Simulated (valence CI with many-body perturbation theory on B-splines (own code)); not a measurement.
Values are calculated unless marked as measured or tabulated.
## Sensitivity of CI+MBPT for Bk²⁴⁺

Level of theory: relativistic CI+MBPT: five valence electrons over a frozen Dirac-Fock core [Xe] 4f14, radial functions for each j: 6 s, 6 p, 5 d, 5 f, 1 g, with the one-electron correlation potential Σ1, the two-electron term Σ2, the three-electron term Σ3, Breit, model QED; selected CI, second order for the rest, scaled by the run's own slope (own B-spline code, finite nucleus).

No measured levels were compared; by estimate terms of the open shell hold to 2 to 4 % of their energy, and close levels can change places. Only levels of the ground parity were solved; by the run's estimate the other parity begins above the list, which can be wrong where configurations are misplaced.

The reference run has the lowest level (5d3/2^4 5d5/2) J=5/2 and an ionisation energy of 653.233 eV. Its largest variational space holds 10000 state functions.

Levels are named by their leading jj configuration (3d3/2^4 stands for four electrons in 3d with j = 3/2), which in mixed levels can hold well under half, so a name can repeat and another be missing. Letters in brackets count levels of one name in rising energy.

Changed runs:
A. size limit of the variational space 10000 → 1500
B. Breit term on → off
C. scale of Σ1 1 → 0
D. start configuration 5d5 → 5s5 (bad on purpose)

Excitation energies of the reference run in cm⁻¹, and shifts in cm⁻¹:

```tsv
Level	Reference	A	B	C
(5d3/2^3 5d5/2^2) J=5/2 [a]	92872	-17	+1765	-1389
(5d3/2^3 5d5/2^2) J=7/2 [a]	116361	-11	+1830	-1376
(5d3/2^3 5d5/2^2) J=3/2 [a]	119075	-0.5	+1687	-1378
(5d3/2^3 5d5/2^2) J=11/2	122151	+29	+1995	-1390
(5d3/2^3 5d5/2^2) J=9/2	129790	+20	+1909	-1410
(5d3/2^3 5d5/2^2) J=5/2 [b]	135461	-10	+1888	-1436
(5d3/2^3 5d5/2^2) J=1/2	140967	+5.7	+1820	-1476
(5d3/2^3 5d5/2^2) J=7/2 [b]	144494	-10	+1866	-1405
(5d3/2^3 5d5/2^2) J=3/2 [b]	175094	+2.2	+1825	-1513
(5d3/2^2 5d5/2^3) J=5/2 [a]	208417	-18	+3409	-2714
(5d3/2^2 5d5/2^3) J=7/2 [a]	224596	-20	+3573	-2780
(5d3/2^2 5d5/2^3) J=11/2	228558	+33	+3745	-2788
Ionisation energy (eV)	653.233	-0.006	+0.212	-2.109
```

Run D: It gave no result: a shell was given more electrons than it holds. The program said: "a valence shell holds more than 4l+2 electrons".

Run times: 4 of the runs behind this took 61 to 97 s of wall time each, on one thread of Arm Neoverse V1. The hosts were shared with other jobs.
